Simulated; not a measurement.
(Et2In-mu-NHMe)2 (C10H28In2N2). Total charge 0; singlet. Geometry PBE-D4/def2-SVP.

```csv
atom,x (Å),y (Å),z (Å)
In1,1.506,-0.466,0.869
C2,1.775,-2.632,1.171
C3,0.628,-3.461,0.587
C4,2.566,1.381,1.417
C5,2.816,1.573,2.916
N6,0.935,-0.230,-1.320
C7,1.677,0.768,-2.100
In8,-1.258,0.200,-0.903
C9,-2.362,-1.610,-1.508
C10,-1.804,-2.292,-2.761
C11,-1.504,2.368,-1.195
C12,-2.842,2.940,-0.720
N13,-0.698,-0.067,1.285
C14,-1.016,1.033,2.203
H15,1.885,-2.817,2.261
H16,2.745,-2.916,0.712
H17,0.778,-4.555,0.728
H18,-0.350,-3.216,1.054
H19,0.502,-3.300,-0.505
H20,3.522,1.395,0.851
H21,1.955,2.214,1.007
H22,3.341,2.529,3.138
H23,1.871,1.587,3.498
H24,3.441,0.760,3.342
H25,1.012,-1.144,-1.789
H26,1.286,0.887,-3.137
H27,1.600,1.762,-1.614
H28,2.763,0.535,-2.184
H29,-2.334,-2.302,-0.638
H30,-3.428,-1.333,-1.652
H31,-0.744,-2.604,-2.633
H32,-2.370,-3.212,-3.030
H33,-1.835,-1.627,-3.650
H34,-1.344,2.579,-2.274
H35,-0.655,2.848,-0.661
H36,-2.914,4.040,-0.880
H37,-3.704,2.484,-1.251
H38,-3.009,2.766,0.365
H39,-1.137,-0.931,1.634
H40,-0.631,0.865,3.235
H41,-2.110,1.226,2.291
H42,-0.554,1.974,1.840
```

In the def2 sets In takes a core potential, while STO-3G treats all electrons; there is no spin–orbit coupling. Single mean-field runs in def2-TZVP are fitted with def2-universal-jkfit.

Q: Estimate the orbital energies around the gap (eV) with HF/STO-3G, PBE-D4/def2-TZVP, revPBE-D4/def2-TZVP, r2SCAN-D4/def2-TZVP, r2SCAN0-D4/def2-TZVP.

A: 
```
orbital  HF/STO-3G  PBE-D4/def2-TZVP  revPBE-D4/def2-TZVP  r2SCAN-D4/def2-TZVP  r2SCAN0-D4/def2-TZVP
 HOMO−9     -11.59             -7.96                -7.92                -8.26                 -9.57
 HOMO−8     -11.54             -7.94                -7.91                -8.24                 -9.55
 HOMO−7     -11.53             -7.89                -7.86                -8.21                 -9.51
 HOMO−6     -10.57             -7.86                -7.82                -8.16                 -9.44
 HOMO−5      -9.98             -6.94                -6.90                -7.24                 -8.53
 HOMO−4      -8.64             -6.45                -6.39                -6.69                 -7.83
 HOMO−3      -8.27             -5.80                -5.73                -6.04                 -7.27
 HOMO−2      -7.38             -5.41                -5.35                -5.61                 -6.66
 HOMO−1      -7.30             -5.37                -5.30                -5.57                 -6.61
   HOMO      -7.11             -5.08                -5.02                -5.30                 -6.41
   LUMO       9.07             -0.83                -0.70                -0.48                  0.12
 LUMO+1       9.57             -0.80                -0.66                -0.44                  0.19
 LUMO+2      10.23             -0.44                -0.36                 0.00                  0.55
 LUMO+3      10.72             -0.31                -0.21                 0.19                  0.71
 LUMO+4      10.93              0.18                 0.27                 0.68                  1.17
 LUMO+5      13.23              0.27                 0.38                 0.75                  1.29
```

Cost: 5 timed runs behind this (inputs of 42 atoms) took 3.3 to 7 s of wall time each (median 4.2 s), on one NVIDIA H100 GPU, with 2 threads of AMD EPYC 7R13. Among them: PBE-D4/def2-TZVP single point, 3.8 s; revPBE-D4/def2-TZVP single point, 4.2 s; r2SCAN0-D4/def2-TZVP single point, 6.5 s; r2SCAN-D4/def2-TZVP single point, 7 s. Launch command: `dft run in.yaml --threads 2 --pin off --events-out ev --progress --plain --max-ram 22528MiB --backend cuda --devices 0, --max-vram 18GiB`. The times give a sense of scale, and aren't a controlled comparison. The hosts and some GPUs were shared with other jobs. The program was a development build.
